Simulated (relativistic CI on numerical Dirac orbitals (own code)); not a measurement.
Computed by Dirac-Coulomb-Breit CI, separate exchange-only KLI orbitals for each configuration, model QED (radiative potential, 1s self-energy scaled to tabulated hydrogen-like ionisation energies up to Z = 110 and extrapolated), unscaled Slater integrals (own radial code, finite nucleus).

CI space (outside the closed core [Ne]): 3s2 3p5, 3s2 3p4 3d, 3s 3p6, 3s 3p5 3d, 3s 3p4 3d2, 3p6 3d, 3s2 3p4 4s, 3s2 3p3 3d 4p, 3s2 3p4 4p, 3s 3p4 3d 4s, 3s2 3p4 4d, 3s2 3p4 4f, 3p6 4s, 3s 3p5 4s, 3p6 4p, 3s 3p5 4p, 3s2 3p4 5s, 3s2 3p3 4s 4p, 3s2 3p4 5p, 3s 3p5 4d, 3p5 3d 4p, 3s 3p5 4f, 3s2 3p4 5d, 3s2 3p4 5f, 3s2 3p4 5g, 3s 3p4 4s2, 3s2 3p4 6s, 3s2 3p4 6p, 3s2 3p3 3d2, 3s2 3p2 3d3, 3s 3p3 3d3, 3s2 3p2 3d2 4s, 3s2 3p2 3d2 4p, 3s2 3p2 3d2 4d, 3p5 3d2, 3p4 3d3, 3p4 3d2 4s, 3p4 3d2 4p, 3p4 3d2 4d, 3s2 3p3 3d 4s, 3s 3p3 3d2 4s, 3s2 3p2 3d 4s2, 3s2 3p2 3d 4s 4p, 3s2 3p2 3d 4s 4d, 3s2 3p3 4s2, 3s 3p3 3d 4s2, 3s2 3p2 4s2 4p, 3s2 3p2 4s2 4d, 3p5 3d 4s, 3p4 3d 4s2, 3p4 3d 4s 4p, 3p4 3d 4s 4d, 3s2 3p3 4p2, 3s2 3p2 3d 4p2, 3s 3p3 3d 4p2, 3s2 3p2 4s 4p2, 3s2 3p2 4p3, 3s2 3p2 4p2 4d. Double excitations out of closed p, d and f shells are left out; levels of such configurations are missing from the list, as are those of other unlisted configurations, and high levels can miss mixing partners. These lack a partner that the ground configuration has and come out too high: 3s2 3p4 4f, 3s 3p5 4p, 3s2 3p4 5s, 3s2 3p4 5p, 3s 3p5 4d.

At this charge energies of transitions that change n are usually good to better than 1 %, and those within a shell (Δn = 0) to a few per cent.

Outline of the computed level scheme of Og CII. Lowest level of each configuration: 3s2 3p5 2P°_3/2 at 0.00 eV; 3s2 3p4 3d 2D_3/2 at 436.74 eV; 3s2 3p3 3d2 4F°_3/2 at 900.91 eV; 3s2 3p2 3d3 4F_3/2 at 1397.45 eV.

Some strong electric-dipole decays among the lowest 45 levels: 3s2 3p3 3d2 2F°_7/2 → 3s2 3p4 3d 2D_5/2 (1.1e+13 s⁻¹); 3s2 3p4 3d 2D_5/2 → 3s2 3p5 2P°_3/2 (1.1e+13 s⁻¹); 3s2 3p3 3d2 2G°_9/2 → 3s2 3p4 3d 2F_7/2 (9.2e+12 s⁻¹); 3s2 3p3 3d2 2G°_7/2 → 3s2 3p4 3d 4D_5/2 (8.2e+12 s⁻¹); 3s2 3p4 3d 2P_3/2 → 3s2 3p5 2P°_3/2 (7.6e+12 s⁻¹); 3s2 3p3 3d2 2P°_1/2 → 3s2 3p4 3d 2D_3/2 (6.2e+12 s⁻¹); 3s2 3p3 3d2 4F°_9/2 → 3s2 3p4 3d 4F_9/2 (5.9e+12 s⁻¹); 3s2 3p3 3d2 2F°_5/2 → 3s2 3p4 3d 2D_3/2 (5.7e+12 s⁻¹).

LS names give the leading component of a level, which can be under half, so a name can repeat, a term be missing and a line seem to break the LS rules.

The run behind this needed 19 s (wall time) on one thread of Intel Xeon Platinum 8259CL (Skylake/Cascade Lake). The host was shared, so the time is rough.
